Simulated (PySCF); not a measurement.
States of one metal complex from SC-NEVPT2 in the d shell, PySCF, above the ground state:

| 2S+1 | degeneracy | energy / cm⁻¹ | f (electric dipole) |
| --- | --- | --- | --- |
| 2 | 1 | 0 | – |
| 2 | 2 | 14844 | 4.2e-05 |
| 2 | 1 | 31465 | 0 |
| 2 | 1 | 50410 | 0 |

Task: Which of these complexes, all computed at model or optimised geometries, gave the data?
A. CuBr2 (d9, linear)
B. [TiCl5]2- (d1, trigonal bipyramidal)
C. V(CN)4 (d1, tetrahedral)
D. [MoOF5]2- (d1, octahedral)

Result: D. [MoOF5]2- (d1, octahedral) has 2B2 (from 2T2g), then 2E (from 2T2g) at 14844, 2B1 (from 2Eg) at 31465 cm⁻¹ (NEVPT2). The others: [TiCl5]2- (d1, trigonal bipyramidal) has 2A'', then 2A'' at 494, 2A' at 4029 cm⁻¹ (NEVPT2); V(CN)4 (d1, tetrahedral) has 2E, then 2T2 at 16491 cm⁻¹ (NEVPT2); CuBr2 (d9, linear) has 2Σg+, then 2Πg at 1185, 2Δg at 5630 cm⁻¹ (NEVPT2).

The d shell alone is too small an active space for [MoOF5]2- (an active orbital has only 0.52 squared overlap with the free ion's shell): its levels, fitted parameters, g values and moments show what this model gives and aren't sound predictions.

The d shell alone is too small an active space for V(CN)4 (an active orbital has only 0.66 squared overlap with the free ion's shell): its levels, fitted parameters, g values and moments show what this model gives and aren't sound predictions.

The d shell alone is too small an active space for CuBr2 (Cu(II) with such soft donors has much ligand-hole, Cu(I)-like character): its levels, fitted parameters, g values and moments show what this model gives and aren't sound predictions.

On [MoOF5]2-: Charge-transfer states lie outside this active space and may come lower than some of these levels. NEVPT2 lifts 2E (from 2T2g) from 12042 to 14844 cm⁻¹; on the d shell alone such lifts tend to overshoot. NEVPT2 on the d shell alone tends to put d–d bands too high for such charged or covalently bound ions.

Cost: 4 timed runs behind this (inputs of 3 to 9 atoms) needed 4.8 to 18 s of wall time each, on one thread of various AMD EPYC and Arm Neoverse processors. The hosts were shared with other jobs.
